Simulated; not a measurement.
Spin states of TiCl2, started bent 150. Each multiplicity (1, 3, 5) was relaxed separately from this start (or a copy with other small noise):

```xyz
3

Ti     0.0339     0.0252    -0.4668
Cl     2.4845    -0.0406     0.2077
Cl    -2.5184     0.0154     0.2590
```

Charge 0. Energies are electronic, without zero-point terms. Only these multiplicities were tried. The multiplicity alone is fixed; the spatial state is the one that the search reached.

Results with PBE/def2-TZVP (unrestricted):

```
state                          ΔE (kcal/mol)  <S²>  point group                 bonding  Hessian
-----------------------------  -------------  ----  -----------  ----------------------  -------
broken-symmetry M_S = 0 state            7.6  1.00          C2v  same bonds, bent, 144°  minimum
triplet                                  0.0  2.01          C2v  same bonds, bent, 148°  minimum
quintet                                 93.9  6.00          D∞h      same bonds, linear  minimum
```

- broken-symmetry M_S = 0 state: distances Ti1–Cl2 2.216 Å, Ti1–Cl3 2.216 Å; angles at Ti1 144°.
- triplet: distances Ti1–Cl2 2.224 Å, Ti1–Cl3 2.224 Å; angles at Ti1 148°.
- quintet: distances Ti1–Cl2 2.436 Å, Ti1–Cl3 2.436 Å; angles at Ti1 180°.

broken-symmetry M_S = 0 state: With <S²> = 1.00, this M_S = 0 solution mixes singlet and triplet and is not a pure singlet.
quintet: This linear structure has bending modes that are not degenerate, as happens for one component of a Π or Δ state; one real determinant describes such a state only in part.
